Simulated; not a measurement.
## Nudged elastic band run: C₂H₄AlSi, charge -1

Input:

```yaml
crystal:
  periodic: [false, false, false]
  atoms:
    - { symbol: C, position_ang: [1.935854, -2.263941, 2.019279] }
    - { symbol: C, position_ang: [1.596839, -1.287969, 1.284113] }
    - { symbol: Al, position_ang: [1.084308, 0.117442, 0.21951] }
    - { symbol: Si, position_ang: [-1.22859, 0.446133, -0.63268] }
    - { symbol: H, position_ang: [2.02912, 1.315023, -0.30421] }
    - { symbol: H, position_ang: [-1.867121, 1.736942, -0.171363] }
    - { symbol: H, position_ang: [-1.314667, 0.549376, -2.138896] }
    - { symbol: H, position_ang: [-2.235733, -0.613015, -0.275754] }
total_charge: -1
basis:
  gaussian: { orbitals: def2-SVP }
hamiltonian:
  xc: b3lyp
  dispersion: d4
neb:
  order_check: false
  images: 7
  f_tol: 0.03
  max_iterations: 60
  initial_path: idpp
  max_displacement: 0.5
  optimiser: fire
  final_atoms:
    - { symbol: C, position_ang: [2.36372223, -2.49352756, 1.08563644] }
    - { symbol: C, position_ang: [1.77876852, -1.38538797, 0.8919441] }
    - { symbol: Al, position_ang: [0.91168013, 0.20720402, 0.60061994] }
    - { symbol: Si, position_ang: [-1.20406845, 0.43576037, -0.68945041] }
    - { symbol: H, position_ang: [1.37634478, 1.65705786, 1.12923941] }
    - { symbol: H, position_ang: [-1.1295064, 1.45070681, -1.80754336] }
    - { symbol: H, position_ang: [-1.73266667, -0.80782317, -1.3515431] }
    - { symbol: H, position_ang: [-2.36426414, 0.93600065, 0.141096] }
```

Launched with:

```bash
$ dft run input.yaml --threads 1 --pin off --max-ram 2048MiB --backend cpu --events-out ev --progress --plain --runs-dir out
```

Output, in part (warnings, iteration lines, the closing report on the highest movable image, with atoms numbered from 0):

```
NEB end point (image 0): max|allowed force component| = 1.333e-2 eV/Å (the criterion of neb.relax_end_points is 1.000e-2)
NEB end point (image 8): max|allowed force component| = 5.470e-3 eV/Å (the criterion of neb.relax_end_points is 1.000e-2)
NEB iter   1: max|band force component| = 5.463e-1 eV/Å  barrier→ = 0.0285 eV  barrier← = 0.0284 eV  Δτ_max = 0.0085 Å  (239 SCF iters)
NEB iter   2: max|band force component| = 2.967e-1 eV/Å  barrier→ = 0.0225 eV  barrier← = 0.0225 eV  CI = image 4  Δτ_max = 0.0131 Å  (203 SCF iters)
NEB iter   3: max|band force component| = 1.200e-1 eV/Å  barrier→ = 0.0190 eV  barrier← = 0.0190 eV  CI = image 4  Δτ_max = 0.0005 Å  (217 SCF iters)
NEB iter   4: max|band force component| = 1.121e-1 eV/Å  barrier→ = 0.0188 eV  barrier← = 0.0188 eV  CI = image 4  Δτ_max = 0.0009 Å  (140 SCF iters)
NEB iter   5: max|band force component| = 9.719e-2 eV/Å  barrier→ = 0.0185 eV  barrier← = 0.0185 eV  CI = image 4  Δτ_max = 0.0013 Å  (143 SCF iters)
NEB iter   6: max|band force component| = 1.107e-1 eV/Å  barrier→ = 0.0181 eV  barrier← = 0.0180 eV  CI = image 4  Δτ_max = 0.0016 Å  (145 SCF iters)
NEB iter   7: max|band force component| = 7.719e-2 eV/Å  barrier→ = 0.0176 eV  barrier← = 0.0175 eV  CI = image 4  Δτ_max = 0.0017 Å  (144 SCF iters)
NEB iter   8: max|band force component| = 6.328e-2 eV/Å  barrier→ = 0.0171 eV  barrier← = 0.0170 eV  CI = image 4  Δτ_max = 0.0018 Å  (144 SCF iters)
NEB iter   9: max|band force component| = 7.898e-2 eV/Å  barrier→ = 0.0165 eV  barrier← = 0.0165 eV  CI = image 4  Δτ_max = 0.0021 Å  (145 SCF iters)
NEB iter  10: max|band force component| = 6.894e-2 eV/Å  barrier→ = 0.0159 eV  barrier← = 0.0158 eV  CI = image 4  Δτ_max = 0.0027 Å  (146 SCF iters)
NEB iter  11: max|band force component| = 6.595e-2 eV/Å  barrier→ = 0.0151 eV  barrier← = 0.0151 eV  CI = image 4  Δτ_max = 0.0034 Å  (156 SCF iters)
NEB iter  12: max|band force component| = 5.842e-2 eV/Å  barrier→ = 0.0143 eV  barrier← = 0.0143 eV  CI = image 4  Δτ_max = 0.0042 Å  (158 SCF iters)
NEB iter  13: max|band force component| = 6.664e-2 eV/Å  barrier→ = 0.0135 eV  barrier← = 0.0135 eV  CI = image 4  Δτ_max = 0.0050 Å  (166 SCF iters)
NEB iter  14: max|band force component| = 5.222e-2 eV/Å  barrier→ = 0.0128 eV  barrier← = 0.0128 eV  CI = image 4  Δτ_max = 0.0058 Å  (166 SCF iters)
NEB iter  15: max|band force component| = 5.587e-2 eV/Å  barrier→ = 0.0122 eV  barrier← = 0.0122 eV  CI = image 4  Δτ_max = 0.0064 Å  (163 SCF iters)
NEB iter  16: max|band force component| = 1.012e-1 eV/Å  barrier→ = 0.0117 eV  barrier← = 0.0117 eV  CI = image 4  Δτ_max = 0.0070 Å  (170 SCF iters)
NEB iter  17: max|band force component| = 1.516e-1 eV/Å  barrier→ = 0.0114 eV  barrier← = 0.0114 eV  CI = image 4  Δτ_max = 0.0008 Å  (174 SCF iters)
NEB iter  18: max|band force component| = 5.969e-2 eV/Å  barrier→ = 0.0113 eV  barrier← = 0.0113 eV  CI = image 4  Δτ_max = 0.0011 Å  (158 SCF iters)
NEB iter  19: max|band force component| = 1.145e-1 eV/Å  barrier→ = 0.0113 eV  barrier← = 0.0112 eV  CI = image 4  Δτ_max = 0.0001 Å  (164 SCF iters)
NEB iter  20: max|band force component| = 9.613e-2 eV/Å  barrier→ = 0.0112 eV  barrier← = 0.0112 eV  CI = image 4  Δτ_max = 0.0003 Å  (138 SCF iters)
NEB iter  21: max|band force component| = 6.277e-2 eV/Å  barrier→ = 0.0112 eV  barrier← = 0.0112 eV  CI = image 4  Δτ_max = 0.0003 Å  (140 SCF iters)
NEB iter  22: max|band force component| = 2.985e-2 eV/Å  barrier→ = 0.0112 eV  barrier← = 0.0112 eV  CI = image 4  Δτ_max = 0.0527 Å  (140 SCF iters)
NEB iter  23: max|band force component| = 7.287e-2 eV/Å  barrier→ = 0.0101 eV  barrier← = 0.0101 eV  CI = image 5  Δτ_max = 0.0263 Å  (30 SCF iters)
NEB iter  24: max|band force component| = 3.717e-2 eV/Å  barrier→ = 0.0082 eV  barrier← = 0.0082 eV  CI = image 5  Δτ_max = 0.0263 Å  (212 SCF iters)
NEB iter  25: max|band force component| = 3.298e-2 eV/Å  barrier→ = 0.0068 eV  barrier← = 0.0068 eV  CI = image 5  Δτ_max = 0.0263 Å  (211 SCF iters)
NEB iter  26: max|band force component| = 3.131e-2 eV/Å  barrier→ = 0.0060 eV  barrier← = 0.0060 eV  CI = image 5  Δτ_max = 0.0263 Å  (193 SCF iters)
NEB iter  27: max|band force component| = 3.340e-2 eV/Å  barrier→ = 0.0058 eV  barrier← = 0.0058 eV  CI = image 4  Δτ_max = 0.0119 Å  (193 SCF iters)
NEB iter  28: max|band force component| = 2.860e-2 eV/Å  barrier→ = 0.0056 eV  barrier← = 0.0056 eV  CI = image 4  Δτ_max = 0.0000 Å  (371 SCF iters)
Total energy: -16607.04231024 eV, -610.2975482439 hartree
Atom 0 at     2.350833    -2.546131     0.808450 Å, force    -0.009416     0.002526    -0.004472 eV/Å
Atom 1 at     1.802243    -1.411484     0.668344 Å, force     0.016058     0.004949     0.009041 eV/Å
Atom 2 at     1.006459     0.231973     0.467657 Å, force    -0.003612    -0.011482    -0.003459 eV/Å
Atom 3 at    -1.268810     0.478512    -0.514153 Å, force     0.003102    -0.001607     0.003694 eV/Å
Atom 4 at     1.639394     1.656418     0.871391 Å, force    -0.001447     0.003083    -0.000648 eV/Å
Atom 5 at    -1.826938     1.883043    -0.540327 Å, force     0.003199    -0.001961    -0.000365 eV/Å
Atom 6 at    -1.366576     0.028197    -1.950659 Å, force    -0.004387     0.003194    -0.001371 eV/Å
Atom 7 at    -2.336596    -0.320536     0.189296 Å, force    -0.003496     0.001297    -0.002419 eV/Å
Dipole moment:    -1.020824     1.157783    -0.343648 e Å
```

The forces met the threshold. The band force fell under the threshold earlier too, but the program's further tests of the path sent the band on. The top lies less than 8 meV above the higher end, about what the thresholds resolve: that end is a shoulder or a very shallow well. Another band between the same ends (7 images) ends at a top of the same energy, where a vibrational analysis finds 1 clearly imaginary mode. Limits of this set-up: an anion without diffuse functions, the dipole of an ion depends on the origin.

Final band (atoms are numbered from 1 in the order of the input):

| image | path coordinate (Å) | energy (eV) | dihedral C2–Al3–Si4–H7 (°) |
| --- | --- | --- | --- |
| 0 | 0.00 | 0.000 | -124 |
| 1 | 0.47 | 0.001 | -109 |
| 2 | 0.94 | 0.003 | -93 |
| 3 | 1.42 | 0.005 | -78 |
| 4 | 1.89 | 0.006 | -63 |
| 5 | 2.36 | 0.006 | -49 |
| 6 | 2.84 | 0.004 | -34 |
| 7 | 3.32 | 0.001 | -19 |
| 8 | 3.79 | 0.000 | -5 |

Run time: 8.4 min on 1 thread of Arm Neoverse V2, with other jobs on the host, peak memory 0.16 GiB.
